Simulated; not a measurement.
A nudged elastic band was laid between two geometries of BClFH$_{3}$O (7 atoms, charge 0, multiplicity 1).

Method: RKS PBE-D4/6-31G*.

```json
{
  "movable images": "9",
  "climbing image": "yes",
  "spring": "5.0 eV/Å²",
  "optimiser": "quadratic models (default)",
  "start path": "through a guess of the saddle point",
  "force threshold": "0.05 eV/Å",
  "iteration limit": "60",
  "end points": "relaxed"
}
```

Image 0:

```xyz
7
Properties=species:S:1:pos:R:3
B 0.053 0.057 0.229
H 0.443 0.803 1.086
Cl 1.188 -0.117 -1.226
F -1.278 0.053 -0.082
O 0.215 -1.529 0.960
H 0.808 -2.014 0.337
H -0.683 -1.912 0.827
```

Image 10:

```xyz
7
Properties=species:S:1:pos:R:3
B 0.009 -0.637 -0.882
H 0.282 -0.025 3.047
Cl 1.229 0.343 -1.696
F -1.282 -0.479 -1.203
O 0.408 -1.536 0.057
H -0.364 -2.009 0.430
H 0.463 -0.318 2.378
```

(1) Which bonds break or form, and what moves?

(2) Give the energies along the band, and the barrier.

(3) What is the geometry of the highest image?

Results:

(1) Bonds broken: B1–H2, O5–H7. Bonds formed: H2–H7. BClFH3O becomes BClFHO + H2.

(2) The run converged. The highest image is number 5 of 0 to 10, 1.07 eV above the first end and 1.87 eV above the last; the last end lies 0.80 eV below the first. Neighbouring images differ by up to 1.3 eV, so the band resolves the path poorly. A vibrational analysis at the climbing image gives one clearly imaginary mode, 1276i cm⁻¹: a first-order saddle point. The orbitals stay closed-shell, which can raise the energy where a bond breaks towards radicals; this wasn't checked here.

| image | path coordinate (Å) | energy (eV) | B1–H2 (Å) | O5–H7 (Å) | H2–H7 (Å) |
| --- | --- | --- | --- | --- | --- |
| 0 | 0.00 | 0.00 | 1.20 | 0.99 | 2.95 |
| 1 | 0.62 | 0.02 | 1.20 | 0.98 | 2.75 |
| 2 | 1.24 | 0.05 | 1.21 | 0.98 | 2.50 |
| 3 | 1.86 | 0.08 | 1.21 | 0.98 | 2.30 |
| 4 | 2.49 | 0.26 | 1.23 | 0.99 | 1.76 |
| 5 | 3.11 | 1.07 | 1.37 | 1.28 | 1.05 |
| 6 | 3.76 | -0.21 | 1.96 | 1.90 | 0.76 |
| 7 | 4.42 | -0.72 | 2.57 | 2.46 | 0.75 |
| 8 | 5.08 | -0.79 | 3.18 | 2.79 | 0.75 |
| 9 | 5.74 | -0.80 | 3.64 | 2.67 | 0.75 |
| 10 | 6.39 | -0.80 | 3.99 | 2.62 | 0.75 |

(3) 
```xyz
7
Properties=species:S:1:pos:R:3
B 0.063 -0.304 0.000
H 0.143 0.235 1.259
Cl 1.329 0.477 -1.006
F -1.227 -0.259 -0.414
O 0.472 -1.737 0.479
H -0.353 -2.274 0.474
H 0.319 -0.798 1.338
```

Time of the run: 3.4 min on 1 thread of Arm Neoverse V2, on a shared host, peak memory 0.12 GiB.
